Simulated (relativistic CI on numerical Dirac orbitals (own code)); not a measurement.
## Calculated levels, Og⁷¹⁺

Calculated at this level of theory: Dirac-Coulomb-Breit CI, orbitals from a KLI potential per configuration, QED by a radiative potential, unscaled Slater integrals (own radial code, finite nucleus).

CI space (outside the closed core [Ar] 3d10): 4s²4p⁶4d¹⁰4f, 4s²4p⁶4d⁹4f², 4s²4p⁶4d¹⁰5s, 4s²4p⁵4d¹⁰4f², 4s²4p⁴4d¹⁰4f³, 4s²4p⁶4d¹⁰5p, 4s²4p⁶4d⁹4f5s, 4s²4p⁶4d⁸4f²5s, 4s4p⁶4d¹⁰4f², 4s²4p⁶4d⁹5s², 4s²4p⁶4d¹⁰5d, 4s²4p⁶4d⁹4f5p, 4s²4p⁶4d¹⁰5f, 4s²4p⁶4d⁹5s5p, 4s²4p⁶4d⁸4f5s², 4s²4p⁶4d¹⁰5g. Levels of other configurations are missing.

The lowest level is 4s²4p⁶4d¹⁰4f ²F°5/2, with 100 % of that term; Hund's rules for 4s²4p⁶4d¹⁰4f give ²F° with J = 5/2, in agreement.

| No. | Configuration | Term | J | E (Ry) | % | Next component (%) | jj configuration (%) |
| --- | --- | --- | --- | --- | --- | --- | --- |
| 1 | 4s²4p⁶4d¹⁰4f | ²F° | 5/2 | 0.0000 | 100 |  | 4f5/2 (100) |
| 2 | 4s²4p⁶4d¹⁰4f | ²F° | 7/2 | 4.5378 | 100 |  | 4f7/2 (100) |
| 3 | 4d⁹4f²(3H) | ⁴G | 5/2 | 30.5184 | 33 | 32 ⁴F | 4d5/2^5 4f5/2^2 (99) |
| 4 | 4d⁹4f²(3H) | ⁴F | 3/2 | 30.6000 | 82 | 15 ²D | 4d5/2^5 4f5/2^2 (97) |
| 5 | 4d⁹4f²(3H) | ⁴G | 7/2 | 30.9038 | 32 | 24 ²F | 4d5/2^5 4f5/2^2 (98) |
| 6 | 4d⁹4f²(3H) | ²K | 13/2 | 31.0103 | 44 | 29 ⁴K | 4d5/2^5 4f5/2^2 (100) |
| 7 | 4d⁹4f²(3H) | ⁴H | 9/2 | 31.2542 | 30 | 24 ²G | 4d5/2^5 4f5/2^2 (100) |
| 8 | 4d⁹4f²(3H) | ²I | 11/2 | 31.4231 | 30 | 30 ⁴I | 4d5/2^5 4f5/2^2 (100) |
| 9 | 4d⁹4f²(1D) | ²D | 5/2 | 31.4574 | 26 | 23 ⁴F | 4d5/2^5 4f5/2^2 (98) |
| 10 | 4d⁹4f²(3F) | ⁴G | 7/2 | 31.8331 | 28 | 26 ²F | 4d5/2^5 4f5/2^2 (99) |
| 11 | 4d⁹4f²(3F) | ⁴D | 3/2 | 31.8663 | 31 | 21 ²P | 4d5/2^5 4f5/2^2 (98) |
| 12 | 4d⁹4f²(3F) | ⁴P | 1/2 | 32.1392 | 50 | 18 ⁴D | 4d5/2^5 4f5/2^2 (97) |
| 13 | 4d⁹4f²(3F) | ²H | 9/2 | 32.1622 | 30 | 28 ²G | 4d5/2^5 4f5/2^2 (99) |
| 14 | 4d⁹4f²(1S) | ²D | 5/2 | 33.4357 | 35 | 18 ⁴D | 4d5/2^5 4f5/2^2 (98) |
| 15 | 4d⁹4f²(3H) | ⁴F | 7/2 | 34.9008 | 40 | 24 ⁴D | 4d5/2^5 4f5/2 4f7/2 (100) |
| 16 | 4d⁹4f²(3H) | ⁴K | 15/2 | 35.1930 | 69 | 26 ²K | 4d5/2^5 4f5/2 4f7/2 (100) |
| 17 | 4d⁹4f²(3F) | ⁴G | 9/2 | 35.2741 | 41 | 38 ⁴F | 4d5/2^5 4f5/2 4f7/2 (98) |
| 18 | 4d⁹4f²(3H) | ⁴F | 5/2 | 35.3278 | 48 | 36 ²F | 4d5/2^5 4f5/2 4f7/2 (98) |
| 19 | 4d⁹4f²(3F) | ⁴H | 11/2 | 35.4682 | 51 | 28 ⁴G | 4d5/2^5 4f5/2 4f7/2 (100) |
| 20 | 4d⁹4f²(1I) | ²G | 7/2 | 35.5617 | 39 | 30 ⁴D | 4d5/2^5 4f5/2 4f7/2 (99) |
| 21 | 4d⁹4f²(3F) | ⁴H | 13/2 | 35.5904 | 35 | 35 ²I | 4d5/2^5 4f5/2 4f7/2 (100) |
| 22 | 4d⁹4f²(3H) | ²H | 9/2 | 35.7943 | 46 | 31 ²G | 4d5/2^5 4f5/2 4f7/2 (99) |
| 23 | 4d⁹4f²(1I) | ²L | 17/2 | 35.8227 | 78 | 22 ⁴K | 4d5/2^5 4f5/2 4f7/2 (99) |
| 24 | 4d⁹4f²(3H) | ⁴I | 13/2 | 35.8703 | 41 | 27 ²K | 4d5/2^5 4f5/2 4f7/2 (100) |
| 25 | 4d⁹4f²(3F) | ⁴D | 5/2 | 35.8714 | 32 | 31 ²F | 4d5/2^5 4f5/2 4f7/2 (99) |
| 26 | 4d⁹4f²(1G) | ²H | 11/2 | 35.9432 | 36 | 27 ²I | 4d5/2^5 4f5/2 4f7/2 (100) |
| 27 | 4d⁹4f²(1G) | ²D | 3/2 | 35.9663 | 53 | 19 ²P | 4d5/2^5 4f5/2 4f7/2 (99) |
| 28 | 4d⁹4f²(3H) | ⁴G | 9/2 | 35.9758 | 53 | 21 ²H | 4d5/2^5 4f5/2 4f7/2 (99) |
| 29 | 4d⁹4f²(3F) | ⁴F | 7/2 | 35.9827 | 26 | 25 ²G | 4d5/2^5 4f5/2 4f7/2 (99) |
| 30 | 4d⁹4f²(3F) | ²P | 1/2 | 36.1340 | 45 | 44 ⁴D | 4d5/2^5 4f5/2 4f7/2 (99) |

Energies count from the lowest computed level; ° marks odd parity. Percentages are summed over parent terms; the parents shown are those of the largest component, closed shells are left out there. Filled j subshells are mostly left out of the jj labels.

The mean weight of the leading LS term, summed over parents, in these 30 levels is 46 %, and that of the leading jj configuration (from the same eigenvectors) 99 %, so jj coupling describes them better and the LS labels are nominal.

At this charge energies of transitions that change n are usually good to better than 1 %, and those within a shell (Δn = 0) to a few per cent.

LS names give the leading component of a level, which can be under half, so a name can repeat, a term be missing and a line seem to break the LS rules.

Cost: the run behind this took 1.1 s of wall time on one thread (processor not recorded).
